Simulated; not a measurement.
Results at the PBE0-D4/def2-TZVP geometry: HOMO energy (ωB97M-V/def2-TZVPP) -9.07 eV; size of the dipole moment (B3LYP/def2-TZVPP) 3.48 D; HOMO energy (PBE/def2-TZVPP) -5.53 eV.

Each molecule was computed in one conformer, which needn't be the lowest.

Problem. Which molecule gave them?
A. `[OH][In]([SH])[Cl]`
B. `CC(C)(C)[NH][In]([F])[F]`
C. `[CH3][In]([SH])[Cl]`
D. `CC(C)[NH][InH][Cl]`

Solution. D. The others give `[OH][In]([SH])[Cl]`: -10.30, 0.37, -6.84; `CC(C)(C)[NH][In]([F])[F]`: -9.76, 4.67, -6.12; `[CH3][In]([SH])[Cl]`: -9.85, 2.65, -6.45.

B3LYP here is the variant with VWN-RPA as its local correlation; programs differ in this.

Wall-clock time of a run on species here: PBE0-D4/def2-TZVP vibrational analysis, 1.9 min. It ran on 4 threads of Arm Neoverse V1. Shared host; development build.
